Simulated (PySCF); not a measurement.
A species of formula C8H10N2Si has this rotational fingerprint, computed with PBE0-D3(BJ)/def2-SVP geometry optimisation, gas phase in PySCF 2.14.0:

| Item | Value |
| --- | --- |
| Rotational constants | A = 1301, B = 759.0, C = 612.0 MHz |
| Dipole components | \|μa\| = 0.33 D, \|μb\| = 3.00 D, \|μc\| = 0.29 D |
| Inertial defect | -228.57 u·Å² |
| κ | -0.57 |

Question: Which structure is it? (One computed conformer of each.)
A. `[CH:1]#[C:2][c:3]1[cH:4][n:5]([SiH2:6][CH:7]2[CH2:8][CH2:9]2)[cH:10][n:11]1` with C4–N5–Si6–C7 -159°, N5–Si6–C7–C8 -151°
B. `C=C(C)C#Cc1nccn1[SiH3]`
C. `[CH:1]#[C:2][CH2:3][C:4](=[CH2:5])[c:6]1[cH:7][n:8][cH:9][n:10]1[SiH3:11]` with C2–C3–C4–C5 -117°, C3–C4–C6–C7 28°
D. `[SiH3:1][CH2:2][c:3]1[cH:4][n:5]2[cH:6][cH:7][cH:8][cH:9][c:10]2[n:11]1` with Si1–C2–C3–C4 96°
E. `[N:1]#[C:2][C:3]1([SiH2:4][n:5]2[cH:6][cH:7][cH:8][cH:9]2)[CH2:10][CH2:11]1` with C2–C3–Si4–N5 70°, C3–Si4–N5–C6 97°

Answer: C. It is C#CCC(=C)c1cncn1[SiH3], an asymmetric top, point group C1. The candidates at the same level (rigid rotor, commonest isotopes):

```csv
SMILES,A (MHz),B (MHz),C (MHz),μa (D),μb (D),μc (D),Δ (u·Å²),point group,rotor
[SiH3]Cc1cn2ccccc2n1,2846,514.9,473.2,1.99,2.39,0.07,-90.97,C1,near-prolate asymmetric top
C#CCC(=C)c1cncn1[SiH3],1301,759.0,612.0,0.33,3.00,0.29,-228.57,C1,asymmetric top
C=C(C)C#Cc1nccn1[SiH3],1732,524.9,405.8,0.08,3.16,0.05,-9.35,near Cs,asymmetric top
N#CC1([SiH2]n2cccc2)CC1,1735,650.1,563.9,1.11,4.14,0.06,-172.38,C1,asymmetric top
C#Cc1cn([SiH2]C2CC2)cn1,3744,420.3,385.9,4.53,1.86,0.20,-27.80,C1,near-prolate asymmetric top
```

`C=C(C)C#Cc1nccn1[SiH3]` has C 34 % too low; `N#CC1([SiH2]n2cccc2)CC1` has A 33 % too high; `C#Cc1cn([SiH2]C2CC2)cn1` has A 188 % too high; `[SiH3]Cc1cn2ccccc2n1` has A 119 % too high. No structure here is proved a minimum.

Cost: 5 timed runs behind this (PBE0-D3(BJ)/def2-SVP geometry optimisation; inputs of 21 atoms) took 3.1 to 8 min of wall time each (median 3.8 min), on one thread of Arm Neoverse N1 or Arm Neoverse V2. The hosts were shared, so the times are rough.
